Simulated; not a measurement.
Two isomers of CH6O3Si2: A = `O=CO[SiH2][SiH2]O`, B = `O[Si]1(O[SiH3])CO1`.

Calculated with an electronic-structure code (gas phase, PBE0-D4/def2-TZVP geometries, no zero-point term in ΔE). CBS: MP2 limit from def2 TZ/QZ plus the TZ coupled-cluster correction, frozen cores. Functionals use def2-TZVPP. B3LYP here is the variant with VWN-RPA as its local correlation; programs differ in this. One conformer a species, not always the lowest.

A:

Z-matrix (Å, degrees):
```
Si
Si 1 2.351
O 1 1.720 2 111.9
H 1 1.483 2 114.3 3 -114.9
H 1 1.486 2 112.6 3 119.7
O 2 1.642 1 111.2 3 -75.1
H 2 1.485 1 108.9 3 166.7
H 2 1.492 1 107.6 3 49.3
C 3 1.316 1 119.9 2 45.3
H 6 0.964 2 112.6 1 42.2
O 9 1.205 3 125.1 1 -1.9
H 9 1.099 3 111.8 1 178.2
```

B:

Z-matrix (Å, degrees):
```
Si
O 1 1.606
O 1 1.633 2 120.0
O 1 1.620 2 105.5 3 -138.9
C 1 1.789 2 124.0 3 62.8
Si 2 1.645 1 143.2 3 -31.8
H 4 0.959 1 116.5 2 171.3
H 5 1.088 1 123.7 2 159.7
H 5 1.088 1 122.9 2 -7.5
H 6 1.482 2 107.7 1 -151.9
H 6 1.483 2 109.5 1 88.4
H 6 1.485 2 110.0 1 -32.2
```

(1) Which isomer does CCSD(T)/CBS put lower? Give the gap. (Estimate.)

(2) Give E(B) − E(A) in kcal/mol with ωB97M-V, PBE-D4, MP2/def2-TZVPP, HF/def2-TZVPP, r2SCAN-D4, B3LYP-D4, PBE0-D4. (Best estimate.)

Largest T1 diagnostic: 0.015.

## Answers

(1) The calculation gave: B, by 31.2 kcal/mol.

(2) Computed: ωB97M-V -29.8, PBE-D4 -20.9, MP2/def2-TZVPP -33.3, HF/def2-TZVPP -28.9, r2SCAN-D4 -27.7, B3LYP-D4 -25.9, PBE0-D4 -25.0. None reverses the order clearly.

From PBE to PBE0 (25 % exact exchange), in def2-TZVPP and without D4, E(B) − E(A) moves by −4.1 kcal/mol.

Wall-clock times of runs on species here (12 atoms): PBE-D4/def2-TZVPP single point (2 runs), 2.2 to 2.8 s each; r2SCAN-D4/def2-TZVPP single point (2 runs), 2.7 to 2.8 s each; wB97M-V/def2-TZVPP single point (2 runs), 2.9 to 3.5 s each; PBE0-D4/def2-TZVP relaxation (2 runs), 15 to 20 s each. They ran on one NVIDIA H100 GPU, with 2 threads of AMD EPYC 7R13. The hosts and some GPUs were shared, and the program was a development build.
